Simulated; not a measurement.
Reactions of `CC([SiH3])=N[SiH3]`.

Calculated with an electronic-structure code (gas phase, PBE0-D4/def2-TZVP geometries, no zero-point term in ΔE). CCSD(T)/CBS adds triple-zeta CCSD(T) − MP2 to the extrapolated MP2 energy (def2 sets, frozen cores). This one scheme is used for every species. Double bonds are as drawn, so ΔE can hold a change between cis and trans. Elements past krypton have def2 core potentials. For Ga, In outer-core shells are correlated without core-valence functions, which leaves a few kJ/mol of doubt a bond. Scalar relativity is left out up to krypton. One conformer a species, not always the lowest.

(1) Order these by ΔE at CCSD(T)/CBS, lowest first. (Estimate.)
A. `C/C([SiH3])=N\[SiH3]` → `NC1C[SiH2][SiH2]1`
B. `C/C([SiH3])=N\[SiH3]` + `[OH][Ga]([OH])[SH]` → `[OH][Ga]([SH])[O][SiH3]` + `CC(=N)[SiH3]`
C. `C/C([SiH3])=N\[SiH3]` + `CCBO` → `OBC[SiH3]` + `C/N=C(\C)[SiH3]`
D. `C/C([SiH3])=N\[SiH3]` + `C[O][InH2]` → `[SiH3][O][InH2]` + `C/N=C(\C)[SiH3]`
E. `C/C([SiH3])=N\[SiH3]` + HCl → `C/C(Cl)=N\[SiH3]` + SiH₄
F. `C/C([SiH3])=N\[SiH3]` → `CC1[SiH2]N1[SiH3]`
G. `C/C([SiH3])=N\[SiH3]` + `CNB[SiH3]` → `[SiH3]BN[SiH3]` + `C/N=C(\C)[SiH3]`

Largest T1 diagnostic: 0.017, for `C[O][InH2]`.

## Answers

(1) D (-27.9 kcal/mol), B (-18.1 kcal/mol), F (-5.4 kcal/mol), G (-2.1 kcal/mol), E (+1.3 kcal/mol), A (+5.1 kcal/mol), C (+7.5 kcal/mol).

Wall-clock times of runs on species here (2 to 14 atoms): PBE0-D4/def2-TZVP relaxation (16 runs), 0.65 s to 2.3 min each; PBE0-D4/def2-TZVP vibrational analysis (10 runs), 1.5 s to 4 min each. They ran on 2 to 4 threads of various AMD EPYC, Arm Neoverse and Intel Xeon processors (where recorded). Some hosts were shared, so the times are rough. The program was a development build.
